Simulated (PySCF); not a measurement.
Molecule: `InChI=1S/C4H11GeP/c6-5-4-2-1-3-4/h4H,1-3,5-6H2`.

Bonds (- single, = double, # triple, : aromatic): P1-Ge2, Ge2-C3, C3-C4, C4-C5, C5-C6, C6-C3. P1 carries H7, H8; Ge2 carries H9, H10; C3 carries H11; C4 carries H12, H13; C5 carries H14, H15; C6 carries H16, H17. H13, H14, H16 are cis to Ge2 on the ring; H12, H15, H17 are trans to Ge2 on the ring.

Frames of a GFN2-xTB Langevin trajectory at 600 K; GIAO PBE0/pcSseg-1 shieldings in PySCF 2.14.0 with density-fitted response routines, gas phase, non-relativistic; equivalent atoms averaged within each frame.

References, each an isolated molecule treated in the same way: $^{31}$P (σref 318.38) vs H3PO4; $^{73}$Ge (σref 1330.96) against GeMe4; TMS for $^{13}$C (σref 186.93), $^{1}$H (σref 31.72). The references are static minima.

Problem. How do the shifts (ppm) fluctuate along the trajectory?

Solution. 
```csv
time (fs),P1,Ge2,C3,C4/C6,C5,H9/H10,H11,H13/H16,H14,H15
250,-338.6,-87,35.3,31.0,26.9,4.74,3.96,3.50,2.18,2.12
425,-311.1,-193,24.7,30.4,20.8,3.42,2.05,2.65,2.33,2.04
625,-201.4,-155,45.6,36.4,35.5,6.13,1.68,1.48,3.19,3.25
800,-285.1,-148,25.4,36.6,22.3,4.14,2.42,4.64,1.44,3.78
1000,-310.3,-109,41.6,29.4,20.6,5.21,2.91,2.66,0.71,2.68
mean of frames,-289.3,-138,34.5,32.7,25.2,4.73,2.60,2.99,1.97,2.77
standard deviation,52.7,41,9.4,3.5,6.3,1.03,0.88,1.17,0.94,0.74
```

5 frames give an uncertainty of the mean of about the standard deviation over 2.2 at best, since frames this close in time may not be independent; classical motion lacks zero-point vibration, and the reference would need the same averaging.

Timing: 5 timed runs behind this (PBE0/pcSseg-1 NMR shielding; inputs of 17 atoms) needed 25 to 28 s of wall time each (median 26 s), on one thread of Intel Xeon Platinum 8559C. The hosts were shared with other jobs.
